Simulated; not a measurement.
The numbers below are computed, except where a source is named.
Species: the protactinium ion Pa72+. Configuration: [Ar] 3d1. Level of theory: scalar-relativistic Kohn-Sham, PBEsol, spin-polarised, spherical densities, finite nucleus; open shells are filled with parallel spins first (spin-orbit coupling, left out, can overturn this in heavy ions); Fermi nuclear charge, rms radius 5.6995 fm (a radial shooting solver on a logarithmic mesh with Libxc functionals).

Unscreened Slater integrals over Kohn-Sham orbitals (cm^-1). They are taken over the spin-up orbitals.

\begin{tabular}{lr}
integral & value \\ \hline
F0(3d,3d) & 1544900 \\
F2(3d,3d) & 801340 \\
F4(3d,3d) & 519120 \\
F0(3d,3p) & 1434100 \\
F2(3d,3p) & 686710 \\
G1(3d,3p) & 724110 \\
G3(3d,3p) & 488050 \\
F0(3d,3s) & 1442200 \\
G2(3d,3s) & 587930 \\
F0(3d,2p) & 1948800 \\
F2(3d,2p) & 599060 \\
G1(3d,2p) & 570140 \\
G3(3d,2p) & 328430 \\
F0(3p,3p) & 1372200 \\
F2(3p,3p) & 682230 \\
F0(3p,3s) & 1375800 \\
G1(3p,3s) & 894770 \\
F0(3p,2p) & 1819600 \\
F2(3p,2p) & 470150 \\
G0(3p,2p) & 190760 \\
G2(3p,2p) & 210870 \\
F0(3s,3s) & 1382800 \\
F0(3s,2p) & 1804500 \\
G1(3s,2p) & 191970 \\
F0(2p,2p) & 3730300 \\
F2(2p,2p) & 1753200 \\
\end{tabular}

Derived for the open shells (J is the average intra-shell exchange parameter used in DFT+U). 3d: Racah B = F2/49 - 5 F4/441 = 10470 cm^-1, C = 35 F4/441 = 41200 cm^-1, C/B = 3.94, F4/F2 = 0.648, J = (F2 + F4)/14 = 94320 cm^-1.

Timing: the run behind this took 0.11 s of wall time on one thread (processor not recorded).
